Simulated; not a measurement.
`BCBS` + `Cl[SiH2][SnH3]` → `B[SiH](Cl)[SnH3]` + `CBS` at 600 K and 1 bar (formal exchange of groups at a B–C bond).

Isolated molecules relaxed with PBE0-D4/def2-TZVP; ΔE leaves out vibrations. CCSD(T)/CBS adds triple-zeta CCSD(T) − MP2 to the extrapolated MP2 energy (def2 sets, frozen cores). Elements past krypton have def2 core potentials. For Sn outer-core shells are correlated without core-valence functions, which leaves a few kJ/mol of doubt a bond. Each species was taken in one conformer, which may not be the lowest.

| species | CCSD(T)/CBS energy (Eh) | H − E (kJ/mol) | S (J/(mol·K)) |
| --- | --- | --- | --- |
| `BCBS` | -489.03837 | 239.9 | 407.0 |
| `Cl[SiH2][SnH3]` | -965.91563 | 157.3 | 431.9 |
| `B[SiH](Cl)[SnH3]` | -991.28328 | 204.4 | 492.3 |
| `CBS` | -463.66090 | 197.7 | 348.9 |

H − E and S are ideal-gas, rigid-rotor, harmonic terms from PBE0-D4/def2-TZVP, for one conformer and one mirror image of each species. 1 Eh = 2625.50 kJ/mol, R = 8.31446 J/(mol·K).

Q: By hand: ΔE, ΔH, ΔS and ΔG.

A: ΔE = (-991.28328) + (-463.66090) − (-489.03837) − (-965.91563) = 0.00982 Eh = 25.8 kJ/mol. Δ(H − E) = 204.4 + 197.7 − 239.9 − 157.3 = 4.9, so ΔH = 30.7 kJ/mol. ΔS = 492.3 + 348.9 − 407.0 − 431.9 = 2.3 J/(mol·K). ΔG = 30.7 − 600 × (2.3)/1000 = 29.3 kJ/mol.

Q: By hand: the equilibrium constant, and the temperature at which ΔG would vanish if ΔH and ΔS stayed fixed.

A: log₁₀ K = −ΔG/(RT ln 10) = -2.6. ΔG = 0 at ΔH/ΔS = 13348 K, far beyond where these terms or the molecules hold.

The number of gas molecules stays the same, so ΔS is small and ΔH decides. A doubt of 5 kJ/mol in ΔE shifts log₁₀ K by 0.4 here. Other conformers and mirror images would add mixing entropy, several J/(mol·K) or more a flexible species. Modes under 60 cm⁻¹, often nearly free rotors, make the harmonic entropy too high. These are equilibria of isolated gas molecules and say nothing of rates. Largest T1 diagnostic: 0.014 (customary marks: 0.02 for closed shells, 0.045 for open ones).

Wall times of runs on species here (8 to 10 atoms): PBE0-D4/def2-TZVP relaxation (4 runs), 16 s to 5.3 min each; PBE0-D4/def2-TZVP vibrational analysis (4 runs), 62 s to 5.5 min each. They ran on 2 to 4 threads of various Arm Neoverse and Intel Xeon processors (where recorded). Some hosts were shared, and the program was a development build.
